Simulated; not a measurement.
Results of a calculation; reference values are marked as such.
These are the eigenvalues of the occupied orbitals of an atom or ion with whole-number occupations (eV). Level of theory: scalar-relativistic Kohn-Sham, PBE, spin-polarised, spherical densities, finite nucleus; Fermi nuclear charge, rms radius of each element as measured or else 0.836 A^(1/3) + 0.57 fm (a radial shooting solver on a logarithmic mesh with Libxc functionals).

| orbital | eigenvalue |
|---|---|
| 1s down | -132057.9 |
| 1s up | -132057.9 |
| 2s up | -25206.70 |
| 2s down | -25206.68 |
| 2p up | -20540.29 |
| 2p down | -20540.28 |
| 3s up | -6471.393 |
| 3s down | -6470.797 |
| 3p up | -5191.654 |
| 3p down | -5191.023 |
| 3d up | -4167.900 |
| 3d down | -4167.406 |
| 4s up | -1698.267 |
| 4s down | -1697.888 |
| 4p up | -1280.944 |
| 4p down | -1280.632 |
| 4d up | -891.3810 |
| 4d down | -891.0330 |
| 4f up | -490.0552 |
| 4f down | -489.4901 |
| 5s up | -385.3181 |
| 5s down | -383.4740 |
| 5p up | -253.2709 |
| 5p down | -250.8774 |
| 5d up | -122.5258 |
| 5d down | -119.6678 |
| 6s up | -55.3710 |
| 6s down | -52.7062 |
| 6p up | -24.5559 |
| 6p down | -22.6539 |
| 5f up | -4.7215 |
| 7s up | -4.0492 |
| 7s down | -3.7903 |
| 5f down | -1.9879 |

Which element is it, and in what charge state? The configuration may be excited. Open shells, if any, are filled with parallel spins first.

Answer. Z = 97, berkelium, charge 0: Bk in [Rn] 5f9 7s2. The list shows which subshells hold electrons but not how many an open one holds; the 1s level, -4853 hartree, gives Z - s = 98.5 by -(Z - s)^2/2, which with screening and relativity narrows Z to a few neighbours, and the depths of the outer levels then fix element, charge and occupations together.

The run behind this needed 0.32 s of wall time on one thread (processor not recorded).
